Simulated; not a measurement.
Species: Am II. Configuration: [Rn] 5f7 7s1.

All-electron calculation, scalar-relativistic Kohn-Sham, LDA (Slater exchange, Perdew-Wang correlation), spin-polarised, spherical densities, finite nucleus; open shells are filled with parallel spins first (spin-orbit coupling, left out, can overturn this in heavy ions); Fermi nuclear charge, rms radius 5.9048 fm. Program: a radial shooting solver on a logarithmic mesh with Libxc functionals.

Energy parts (eV):
part                       energy
total                  -825899.58
kinetic                 983051.22
electron-nucleus      -2101504.60
Hartree                 305767.95
exchange-correlation    -13214.15

Orbitals (lengths in bohr, moments of r in powers of bohr; r(max) is where P^2 peaks):
| orbital | occ. | eigenvalue (eV) | r(max) |
|---|---|---|---|
| 1s up | 1 | -125314.0 | 0.007670 |
| 1s down | 1 | -125314.0 | 0.007670 |
| 2s up | 1 | -23729.86 | 0.04599 |
| 2s down | 1 | -23729.81 | 0.04599 |
| 2p up | 3 | -19510.81 | 0.03963 |
| 2p down | 3 | -19510.77 | 0.03963 |
| 3s up | 1 | -6057.120 | 0.1304 |
| 3s down | 1 | -6056.417 | 0.1304 |
| 3p up | 3 | -4894.499 | 0.1339 |
| 3p down | 3 | -4893.770 | 0.1339 |
| 3d up | 5 | -3930.074 | 0.1096 |
| 3d down | 5 | -3929.484 | 0.1096 |
| 4s up | 1 | -1574.699 | 0.2898 |
| 4s down | 1 | -1574.171 | 0.2898 |
| 4p up | 3 | -1195.116 | 0.3112 |
| 4p down | 3 | -1194.627 | 0.3112 |
| 4d up | 5 | -828.9878 | 0.3139 |
| 4d down | 5 | -828.4505 | 0.3139 |
| 4f up | 7 | -447.0206 | 0.2705 |
| 4f down | 7 | -446.2713 | 0.2706 |
| 5s up | 1 | -359.2685 | 0.5968 |
| 5s down | 1 | -356.9085 | 0.5960 |
| 5p up | 3 | -239.7905 | 0.6649 |
| 5p down | 3 | -236.8153 | 0.6635 |
| 5d up | 5 | -118.5296 | 0.7481 |
| 5d down | 5 | -114.9838 | 0.7456 |
| 5f up | 7 | -10.1542 | 0.9598 |
| 5f down | 0 | -6.6601 | 0.9589 |
| 6s up | 1 | -58.4653 | 1.263 |
| 6s down | 1 | -54.9440 | 1.267 |
| 6p up | 3 | -30.3346 | 1.523 |
| 6p down | 3 | -27.5777 | 1.538 |
| 7s up | 1 | -9.7169 | 3.204 |
| 7s down | 0 | -8.4688 | 3.287 |

The highest occupied level is 7s up at -9.717 eV. Summed over all electrons, <r^2> = 71.70 bohr^2, which gives a Langevin (diamagnetic) susceptibility term of -56.8 x 10^-6 cm^3/mol. The spin density at the nucleus is 202.2 e/bohr^3 (1s 0.7, 2s -3.3, 3s -15.3, 4s 11.3, 5s -65.6, 6s 48.8, 7s 225.5). The electron density at the nucleus is 8.713e+06 e/bohr^3 (large components only). For comparison, the ionisation energy in NIST's Atomic Spectra Database is 11.7 eV (semi-empirical). In exact Kohn-Sham theory the highest level is minus the ionisation energy, but local and semilocal functionals leave it too shallow, through self-interaction and a potential that decays too fast; potentials with the right tail come closer. The density falls to 0.001 e/bohr^3 at r = 4.49 bohr.

The run behind this took 0.35 s of wall time on one thread (processor not recorded).
